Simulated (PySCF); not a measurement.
Level of theory: PySCF with ωB97X-D3(BJ)/def2-TZVP // PBE0-D3(BJ)/def2-TZVP.

```python
import json, numpy as np
from pyscf import gto, dft
from fastk import lowrank_exchange
atoms = """
C     -1.922857    -0.005785     0.228057
C     -0.690104     0.241468    -0.077483
C      0.568749     0.476316    -0.377978
C      1.626146    -0.396471     0.070064
S      3.198483    -0.185405    -0.251868
H     -2.548024    -0.618495    -0.414440
H     -2.367852     0.395618     1.133551
H      0.840395     1.341460    -0.976364
H      1.295060    -1.248706     0.666464
"""
def scf(charge, spin, dm0=None):
    mol = gto.M(atom=atoms, basis='def2-tzvp', ecp={}, charge=charge, spin=spin, verbose=4, max_memory=5040)
    mf = dft.KS(mol, xc='wb97x-d3bj').density_fit(auxbasis="def2-universal-jkfit")
    mf.grids.level = 3
    mf.conv_tol = 1e-8
    mf.max_cycle = 60
    mf.kernel(dm0)
    if not mf.converged:
        mf = mf.newton().run(mf.mo_coeff, mf.mo_occ).undo_soscf()
    return mf
mf = scf(0, 0)
lowrank_exchange(mf)  # same exchange matrices as the stock routine, built faster for response steps
e, occ = np.ravel(mf.mo_energy), np.ravel(mf.mo_occ)
ev = 27.211386245988
occupied, empty = np.sort(e[occ > 0]) * ev, np.sort(e[occ == 0]) * ev
print("highest occupied levels (eV):", np.round(occupied[-6:], 3))
print("lowest empty levels (eV):", np.round(empty[:6], 3))
res = dict(converged=bool(mf.converged), energy=mf.e_tot, dispersion=float(mf.get_dispersion()) if mf.do_disp() else 0.0, nlc=bool(mf.do_nlc()), nao=mf.mol.nao, cycles=mf.cycles,
           occupied=occupied[-8:].tolist(), empty=empty[:8].tolist(), dipole=mf.dip_moment().tolist(), s2=float(mf.spin_square()[0]),
           mulliken=mf.mulliken_pop(verbose=3)[1].tolist(), meta_lowdin=mf.mulliken_meta(verbose=3)[1].tolist())
mf.grids = dft.gen_grid.Grids(mf.mol).set(level=1).build()  # coarser grid for the response steps
for singlet, n in ((True, 6), (False, 3)):
    td = mf.TDA(); td.singlet = singlet; td.nstates = n; td.conv_tol = 1e-4; td.kernel(); td.analyze(verbose=3)
    res["singlets" if singlet else "triplets"] = dict(e=(td.e * ev).tolist(), converged=np.ravel(td.converged).tolist(), f=td.oscillator_strength().tolist() if singlet else None)
dm = mf.make_rdm1()
res["vertical"] = []
for charge, spin in [(1, 1)]:
    ion = scf(charge, spin, np.array([dm / 2, dm / 2]) if dm.ndim == 2 else dm.sum(0))
    res["vertical"].append(dict(charge=charge, spin=spin, energy=ion.e_tot, converged=bool(ion.converged), s2=float(ion.spin_square()[0]), homo=float(np.ravel(ion.mo_energy)[np.ravel(ion.mo_occ) > 0].max() * ev)))
json.dump(res, open("result.json", "w"))
```

Output (fastk is a local helper that only speeds up exchange builds; the second block of atomic charges is the meta-Löwdin one):

```
nuclear repulsion = 172.050447654144
number of shells = 73
number of NR pGTOs = 279
number of NR cGTOs = 185
basis = def2-tzvp
ecp = {}

******** <class 'pyscf.df.df_jk.DFRKS'> ********
method = DFRKS
initial guess = minao
damping factor = 0
level_shift factor = 0
DIIS = <class 'pyscf.scf.diis.CDIIS'>
diis_start_cycle = 1
diis_space = 8
diis_damp = 0
SCF conv_tol = 1e-08
SCF conv_tol_grad = None
SCF max_cycles = 60
direct_scf = False
XC library pyscf.dft.libxc version 7.1.2
    S. Lehtola, C. Steigemann, M. J. T. Oliveira, and M. A. L. Marques,  SoftwareX 7, 1–5 (2018)
XC functionals = wb97x-d3bj
    N. Mardirossian and M. Head-Gordon,  Phys. Chem. Chem. Phys. 16, 9904–9924 (2014)
radial grids:
    Treutler-Ahlrichs [JCP 102, 346 (1995); DOI:10.1063/1.469408] (M4) radial grids

becke partition: Becke, JCP 88, 2547 (1988); DOI:10.1063/1.454033
grids dens level: 3
symmetrized grids: False
small_rho_cutoff = 0
Initial guess from minao.
tot grids = 114584
******** <class 'pyscf.df.df.DF'> ********
auxbasis = def2-universal-jkfit
Create RSH-DF object <pyscf.df.df.DF object at 0xd3eab6d7990> for omega=0.3
******** <class 'pyscf.df.df.DF'> ********
auxbasis = auxmol.basis = def2-universal-jkfit
Calc dispersion correction with DFTD3.
Parameters: xc=wb97x, version=d3bj, atm=False
init E= -553.859982143698
  HOMO = -0.282936428513401  LUMO = -0.113523424980833  gap/eV = 4.60996
cycle= 1 E= -553.016779820156  delta_E= 0.843  |g|= 0.415  |ddm|= 2.53
  HOMO = -0.253453610013914  LUMO = -0.0456646592344896  gap/eV = 5.65423
cycle= 2 E= -553.021182226043  delta_E= -0.0044  |g|= 0.506  |ddm|= 1.39
  HOMO = -0.307584303280887  LUMO = -0.0207001717787278  gap/eV = 7.80651
cycle= 3 E= -553.084997112636  delta_E= -0.0638  |g|= 0.0449  |ddm|= 0.627
  HOMO = -0.328383829914202  LUMO = -0.0234545463486064  gap/eV = 8.29755
cycle= 4 E= -553.08608585506  delta_E= -0.00109  |g|= 0.0241  |ddm|= 0.14
  HOMO = -0.324895780256234  LUMO = -0.0193037031217145  gap/eV = 8.31558
cycle= 5 E= -553.086360304984  delta_E= -0.000274  |g|= 0.0117  |ddm|= 0.0653
  HOMO = -0.326097188956133  LUMO = -0.0189518411492351  gap/eV = 8.35785
cycle= 6 E= -553.086436417359  delta_E= -7.61e-05  |g|= 0.00396  |ddm|= 0.0403
  HOMO = -0.327190824727762  LUMO = -0.0192816390846993  gap/eV = 8.37864
cycle= 7 E= -553.086450531534  delta_E= -1.41e-05  |g|= 0.00186  |ddm|= 0.0268
  HOMO = -0.327338625106822  LUMO = -0.0191515809576224  gap/eV = 8.38620
cycle= 8 E= -553.086452203863  delta_E= -1.67e-06  |g|= 0.000508  |ddm|= 0.0081
  HOMO = -0.32743484142182  LUMO = -0.0191358827473742  gap/eV = 8.38924
cycle= 9 E= -553.086452331681  delta_E= -1.28e-07  |g|= 0.000222  |ddm|= 0.00174
  HOMO = -0.327480991372887  LUMO = -0.0191445716210588  gap/eV = 8.39026
cycle= 10 E= -553.086452350175  delta_E= -1.85e-08  |g|= 6.03e-05  |ddm|= 0.000554
  HOMO = -0.327483520376202  LUMO = -0.0191462207986959  gap/eV = 8.39029
cycle= 11 E= -553.086452352149  delta_E= -1.97e-09  |g|= 1.96e-05  |ddm|= 0.000158
  HOMO = -0.327487045178113  LUMO = -0.0191464391639968  gap/eV = 8.39038
Extra cycle  E= -553.086452352299  delta_E= -1.5e-10  |g|= 1.23e-05  |ddm|= 4.3e-05
converged SCF energy = -553.086452352299
highest occupied levels (eV): [-15.157 -13.279 -12.625 -11.04   -9.706  -8.911]
lowest empty levels (eV): [-0.521  1.835  2.908  3.508  4.092  4.483]
Calc dispersion correction with DFTD3.
Parameters: xc=wb97x, version=d3bj, atm=False
Dipole moment(X, Y, Z, Debye): -3.49209, -0.02423,  0.42305
 ** Mulliken atomic charges  **
charge of    0C =     -0.24942
charge of    1C =      0.03093
charge of    2C =     -0.17188
charge of    3C =     -0.03742
charge of    4S =     -0.17820
charge of    5H =      0.16005
charge of    6H =      0.16005
charge of    7H =      0.14653
charge of    8H =      0.13936
 ** Mulliken atomic charges  **
charge of    0C =     -0.28633
charge of    1C =      0.08229
charge of    2C =     -0.16870
charge of    3C =     -0.10529
charge of    4S =     -0.10044
charge of    5H =      0.15217
charge of    6H =      0.15217
charge of    7H =      0.14796
charge of    8H =      0.12618
tot grids = 36928

******** <class 'pyscf.tdscf.rks.TDA'> for <class 'pyscf.df.df_jk.DFRKS'> ********
nstates = 6 singlet
deg_eia_thresh = 1.000e-03
wfnsym = None
conv_tol = 0.0001
eigh lindep = 1e-12
eigh level_shift = 0
eigh max_cycle = 100

Excitation energies (eV)
[2.42144136 5.19117023 5.31501317 6.06512872 6.76864773 6.83312838]

** Singlet excitation energies and oscillator strengths **
Excited State   1:      2.42144 eV    512.03 nm  f=0.0000
Excited State   2:      5.19117 eV    238.84 nm  f=0.0006
Excited State   3:      5.31501 eV    233.27 nm  f=0.9102
Excited State   4:      6.06513 eV    204.42 nm  f=0.0000
Excited State   5:      6.76865 eV    183.17 nm  f=0.0075
Excited State   6:      6.83313 eV    181.45 nm  f=0.0280

******** <class 'pyscf.tdscf.rks.TDA'> for <class 'pyscf.df.df_jk.DFRKS'> ********
nstates = 3 triplet
deg_eia_thresh = 1.000e-03
wfnsym = None
conv_tol = 0.0001
eigh lindep = 1e-12
eigh level_shift = 0
eigh max_cycle = 100

Excitation energies (eV)
[1.96423614 2.65292872 4.83883498]

** Triplet excitation energies and oscillator strengths **
Excited State   1:      1.96424 eV    631.21 nm  f=0.0000
Excited State   2:      2.65293 eV    467.35 nm  f=0.0000
Excited State   3:      4.83883 eV    256.23 nm  f=0.0000

nuclear repulsion = 172.050447654144
number of shells = 73
number of NR pGTOs = 279
number of NR cGTOs = 185
basis = def2-tzvp
ecp = {}

******** <class 'pyscf.df.df_jk.DFUKS'> ********
method = DFUKS
initial guess = minao
damping factor = 0
level_shift factor = 0
DIIS = <class 'pyscf.scf.diis.CDIIS'>
diis_start_cycle = 1
diis_space = 8
diis_damp = 0
SCF conv_tol = 1e-08
SCF conv_tol_grad = None
SCF max_cycles = 60
direct_scf = False
number electrons alpha = 22  beta = 21
XC library pyscf.dft.libxc version 7.1.2
    S. Lehtola, C. Steigemann, M. J. T. Oliveira, and M. A. L. Marques,  SoftwareX 7, 1–5 (2018)
XC functionals = wb97x-d3bj
    N. Mardirossian and M. Head-Gordon,  Phys. Chem. Chem. Phys. 16, 9904–9924 (2014)
radial grids:
    Treutler-Ahlrichs [JCP 102, 346 (1995); DOI:10.1063/1.469408] (M4) radial grids

becke partition: Becke, JCP 88, 2547 (1988); DOI:10.1063/1.454033
grids dens level: 3
symmetrized grids: False
small_rho_cutoff = 0
tot grids = 114584
******** <class 'pyscf.df.df.DF'> ********
auxbasis = def2-universal-jkfit
Create RSH-DF object <pyscf.df.df.DF object at 0xd3e81bb4550> for omega=0.3
******** <class 'pyscf.df.df.DF'> ********
auxbasis = auxmol.basis = def2-universal-jkfit
Calc dispersion correction with DFTD3.
Parameters: xc=wb97x, version=d3bj, atm=False
init E= -553.086452352299
  alpha nocc = 22  HOMO = -0.327484939266586  LUMO = -0.0191468456478781
  beta  nocc = 21  HOMO = -0.356676899102006  LUMO = -0.327484939266586

WARN: HOMO -0.327484939266586 >= LUMO -0.327484939266586

cycle= 1 E= -552.706182063397  delta_E= 0.38  |g|= 0.259  |ddm|= 0.638
  alpha nocc = 22  HOMO = -0.539627184346134  LUMO = -0.29730543840358
  beta  nocc = 21  HOMO = -0.540595036824961  LUMO = -0.433050633849088
  HOMO = -0.539627184346  LUMO = -0.433050633849  gap/eV = 2.90010
cycle= 2 E= -552.749260045103  delta_E= -0.0431  |g|= 0.207  |ddm|= 0.775
  alpha nocc = 22  HOMO = -0.585193007063002  LUMO = -0.257972164537986
  beta  nocc = 21  HOMO = -0.580809891978612  LUMO = -0.335736922132607
  HOMO = -0.580809891979  LUMO = -0.335736922133  gap/eV = 6.66878
cycle= 3 E= -552.769645199621  delta_E= -0.0204  |g|= 0.0347  |ddm|= 0.232
  alpha nocc = 22  HOMO = -0.572770697683169  LUMO = -0.237404622007698
  beta  nocc = 21  HOMO = -0.567289497465853  LUMO = -0.312606253638663
  HOMO = -0.567289497466  LUMO = -0.312606253639  gap/eV = 6.93028
cycle= 4 E= -552.770776052046  delta_E= -0.00113  |g|= 0.0214  |ddm|= 0.0614
  alpha nocc = 22  HOMO = -0.575542777394864  LUMO = -0.237834187444523
  beta  nocc = 21  HOMO = -0.569424843770071  LUMO = -0.306068315742234
  HOMO = -0.56942484377  LUMO = -0.306068315742  gap/eV = 7.16630
cycle= 5 E= -552.771247380506  delta_E= -0.000471  |g|= 0.00838  |ddm|= 0.0311
  alpha nocc = 22  HOMO = -0.575304155173266  LUMO = -0.237001267763862
  beta  nocc = 21  HOMO = -0.568748615259224  LUMO = -0.30351125283153
  HOMO = -0.568748615259  LUMO = -0.303511252832  gap/eV = 7.21748
cycle= 6 E= -552.77139575716  delta_E= -0.000148  |g|= 0.00397  |ddm|= 0.0183
  alpha nocc = 22  HOMO = -0.575500760242129  LUMO = -0.237095158358855
  beta  nocc = 21  HOMO = -0.568629232872206  LUMO = -0.302775293851219
  HOMO = -0.568629232872  LUMO = -0.302775293851  gap/eV = 7.23425
cycle= 7 E= -552.771438685716  delta_E= -4.29e-05  |g|= 0.00187  |ddm|= 0.0122
  alpha nocc = 22  HOMO = -0.575573411743849  LUMO = -0.237252976814826
  beta  nocc = 21  HOMO = -0.568503658924795  LUMO = -0.302355242206836
  HOMO = -0.568503658925  LUMO = -0.302355242207  gap/eV = 7.24227
cycle= 8 E= -552.771451665708  delta_E= -1.3e-05  |g|= 0.00105  |ddm|= 0.00726
  alpha nocc = 22  HOMO = -0.575742121474766  LUMO = -0.237292510143703
  beta  nocc = 21  HOMO = -0.568559988582922  LUMO = -0.30229523583095
  HOMO = -0.568559988583  LUMO = -0.302295235831  gap/eV = 7.24543
cycle= 9 E= -552.771456668886  delta_E= -5e-06  |g|= 0.000759  |ddm|= 0.00323
  alpha nocc = 22  HOMO = -0.57576948921571  LUMO = -0.237326425622669
  beta  nocc = 21  HOMO = -0.568494281214802  LUMO = -0.302351584209067
  HOMO = -0.568494281215  LUMO = -0.302351584209  gap/eV = 7.24211
cycle= 10 E= -552.771460717186  delta_E= -4.05e-06  |g|= 0.000511  |ddm|= 0.00308
  alpha nocc = 22  HOMO = -0.575820124956053  LUMO = -0.237315463729868
  beta  nocc = 21  HOMO = -0.568428813640999  LUMO = -0.302247020199747
  HOMO = -0.568428813641  LUMO = -0.3022470202  gap/eV = 7.24318
cycle= 11 E= -552.771464024648  delta_E= -3.31e-06  |g|= 0.00023  |ddm|= 0.0045
  alpha nocc = 22  HOMO = -0.575837934724039  LUMO = -0.237309884319238
  beta  nocc = 21  HOMO = -0.568433413683265  LUMO = -0.302283138717179
  HOMO = -0.568433413683  LUMO = -0.302283138717  gap/eV = 7.24232
cycle= 12 E= -552.771464357939  delta_E= -3.33e-07  |g|= 0.000132  |ddm|= 0.00131
  alpha nocc = 22  HOMO = -0.57584224728748  LUMO = -0.237326475197317
  beta  nocc = 21  HOMO = -0.568438422721394  LUMO = -0.302306268724745
  HOMO = -0.568438422721  LUMO = -0.302306268725  gap/eV = 7.24182
cycle= 13 E= -552.771464423366  delta_E= -6.54e-08  |g|= 6.15e-05  |ddm|= 0.00057
  alpha nocc = 22  HOMO = -0.575838648155805  LUMO = -0.23732098211168
  beta  nocc = 21  HOMO = -0.568440406554213  LUMO = -0.302293852707496
  HOMO = -0.568440406554  LUMO = -0.302293852707  gap/eV = 7.24222
cycle= 14 E= -552.771464437941  delta_E= -1.46e-08  |g|= 3.71e-05  |ddm|= 0.000208
  alpha nocc = 22  HOMO = -0.575837781072806  LUMO = -0.237323531213143
  beta  nocc = 21  HOMO = -0.568447427758704  LUMO = -0.302299136200467
  HOMO = -0.568447427759  LUMO = -0.3022991362  gap/eV = 7.24226
cycle= 15 E= -552.771464444548  delta_E= -6.61e-09  |g|= 1.99e-05  |ddm|= 0.000122
  alpha nocc = 22  HOMO = -0.575835933590578  LUMO = -0.237321957742946
  beta  nocc = 21  HOMO = -0.568447476191152  LUMO = -0.30229957146345
  HOMO = -0.568447476191  LUMO = -0.302299571463  gap/eV = 7.24225
Extra cycle  E= -552.771464445646  delta_E= -1.1e-09  |g|= 1.5e-05  |ddm|= 3.51e-05
converged SCF energy = -552.771464445646  <S^2> = 0.76015136  2S+1 = 2.0101257
```

Cost: about 4 core-minutes (a rough figure).
